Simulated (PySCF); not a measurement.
Simulated P 2p region for `N#[C][Cu]<-[PH3]` (Cu(PH3)(CN)), binding energy against the vacuum level.

Every computed line was given a Gaussian of 0.7 eV full width at half maximum and an area set by the number of equivalent atoms (split 2:1 within a doublet); the highest printed point is 100. Theory: delta-SCF UKS SCAN, pcX-2 on the ionised atom (unc-x2c-TZVPall on a metal), pcseg-1 elsewhere, spin-free X2C in PySCF.

```
binding energy (eV)  intensity
              137.8          0
              137.9          1
              138.0          2
              138.1          4
              138.2          9
              138.3         18
              138.4         32
              138.5         51
              138.6         71
              138.7         89
              138.8        100
              138.9        100
              139.0         91
              139.1         75
              139.2         60
              139.3         49
              139.4         44
              139.5         46
              139.6         49
              139.7         52
              139.8         50
              139.9         44
              140.0         34
              140.1         24
              140.2         15
              140.3          8
              140.4          4
              140.5          2
              140.6          1
              140.7          0
```

How many maxima does the curve show, and how many computed lines lie under it?

The curve has 2 maxima (at 138.9 and 139.7 eV). Under it lie 2 lines from 1 inequivalent phosphorus site, drawn as a 2p3/2, 2p1/2 pair.

Decompose the envelope and assign each component. Bonds: Cu1–P2, Cu1–C6, C6–N7. Hydrogens: H3, H4, H5 on P2.

```tsv
position (eV)	relative area	line	atoms	environment
138.85	0.67	P 2p3/2	P2	phosphorus bonded to Cu and 3 H
139.74	0.33	P 2p1/2	P2	phosphorus bonded to Cu and 3 H
```

What are the centre and the root-mean-square width of the whole band?

The area-weighted mean of the lines is 139.15 eV. Their own spread about it is 0.42 eV (rms) and each Gaussian has σ = 0.7/2.355 = 0.30 eV; the variances add, which gives 0.51 eV.

Shake-up satellites, vibrational structure and lifetime widths aren't simulated. For 2p shells one spin-free hole was relaxed; a mean-field spin–orbit operator and the ground-state splitting of the three 2p orbitals were then diagonalised within the shell. The shell's mean is (2 × 2p3/2 + 2p1/2)/3, and the degeneracies 2j + 1 give areas of 2:1. 2p1/2 minus 2p3/2 (ligand field included): P 0.89 eV. Geometry: PBE0-D3(BJ)/def2-SVP; no solvent, vibrations or thermal averaging. Metal 2p energies of this one-determinant scheme are less reliable than its 1s energies.

The PySCF run behind this (7 atoms in its input) took 21 s of wall time on one thread (processor not recorded).
